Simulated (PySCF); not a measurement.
C2H, charge -1, singlet, geometry from GFN2-xTB (in this run its highest filled SCF level lies above zero, so its values depend strongly on the basis, on diffuse functions most of all); PBE/def2-TZVP run with PySCF.

Starting point, a job that works:

Input for PySCF:
```python
from pyscf import gto, scf, dft

mol = gto.M(
    atom='''
C    -0.000000   -0.000000   -0.479965
C     0.000000    0.000000    0.746059
H    -0.000000   -0.000000   -1.596566
''',
    basis='def2-tzvp',
    charge=-1,
    spin=0,
    verbose=4,
)

mf = dft.RKS(mol)
mf.xc = 'pbe'
mf.kernel()
mf.analyze()
```

It converges to -76.63494 Eh.

Edit:
```diff
 ''',
-    basis='def2-tzvp',
+    basis='def2-tzp',
     charge=-1,
```

Problem. What does the program do after this edit?

Solution. The basis name is misspelt as def2-tzp. The program stops before any SCF cycle: `pyscf.lib.exceptions.BasisNotFoundError: def2-tzp`.

Edit:
```diff
     atom='''
-C    -0.000000   -0.000000   -0.479965
-C     0.000000    0.000000    0.746059
-H    -0.000000   -0.000000   -1.596566
+C    -0.00000000   -0.00000000   -0.47996454
+C     0.00000000    0.00000000    0.74605881
+H    -0,00000000   -0.00000000   -1.59656562
 ''',
```

Problem. What does the program do after this edit?

Solution. A coordinate of atom 3 has a decimal comma. The run ends without an error, but with the wrong result: -75.34552 Eh against -76.63494 Eh for the correct input (809.1 kcal/mol). Signs: nuclear repulsion 26.41 Eh in place of 19.74 Eh.

Edit:
```diff
     spin=0,
+    max_memory=4,
 )
```

Problem. What happens when this is run?

Solution. max_memory was typed in GB, but PySCF reads MB. The program accepts it and gives the same energy as the correct input, -76.63494 Eh, so here the slip does no harm.

Edit:
```diff
 mf.xc = 'pbe'
+mf.max_cycles = 200
+mf.conv_tol = 1e-2
 mf.kernel()
```

Problem. What does the program do after this edit?

Solution. mf.max_cycles is no attribute (max_cycle is), and conv_tol is loose. The run ends without an error, but with the wrong result: -76.63403 Eh against -76.63494 Eh for the correct input (0.574 kcal/mol).
